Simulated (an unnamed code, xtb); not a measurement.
One start, two levels: C4H4B2 (intended: SMILES b1cbccc1), flat 2D drawing taken as the geometry.

```xyz
10

B      1.2887    -0.9687     0.3427
C      0.0925    -1.2973     1.1910
B     -1.1830    -0.5202     1.0245
C     -1.2624     0.5853     0.0097
C     -0.0661     0.9140    -0.8387
C      1.2094     0.1369    -0.6721
H      0.1491    -2.0857     1.9147
H     -2.1738     1.1406    -0.1094
H     -0.1241     1.7220    -1.5804
H      2.0695     0.3731    -1.2820
```
Charge 0, spin multiplicity 1.

With GFN2-xTB as run in xtb the first stationary point (minimum) lies 33.6 kcal/mol below the start; the intended bonds are there; point group C2v.

### Question
What does PBE0-D3(BJ)/def2-TZVP, restricted (unnamed code) give from the same start?

### Answer
The same connectivity: the first stationary point (minimum) lies 58.6 kcal/mol below the start; the intended bonds are there; point group C2v.
Bonds (Å): B1–C2 1.439, B1–C6 1.442, C2–B3 1.439, C2–H7 1.076, B3–C4 1.442, C4–C5 1.411, C4–H8 1.077, C5–C6 1.411, C5–H9 1.090, C6–H10 1.077; angles (°): C2–B1–C6 145.0, B1–C2–B3 89.9, B1–C2–H7 135.1, B3–C2–H7 135.1, C2–B3–C4 145.0, B3–C4–C5 106.3, B3–C4–H8 133.0, C5–C4–H8 120.7, C4–C5–C6 127.5, C4–C5–H9 116.2, C6–C5–H9 116.2, B1–C6–C5 106.3, B1–C6–H10 133.0, C5–C6–H10 120.7.  Bonds are judged by distance (1.2 times the sum of covalent radii, 1.32 for bridging hydrogen, 1.5 where pieces are held stiffly; atoms across a flat four-ring of two O, N, S or halogen bridges, and doubly bridged s-block atoms, are not joined).
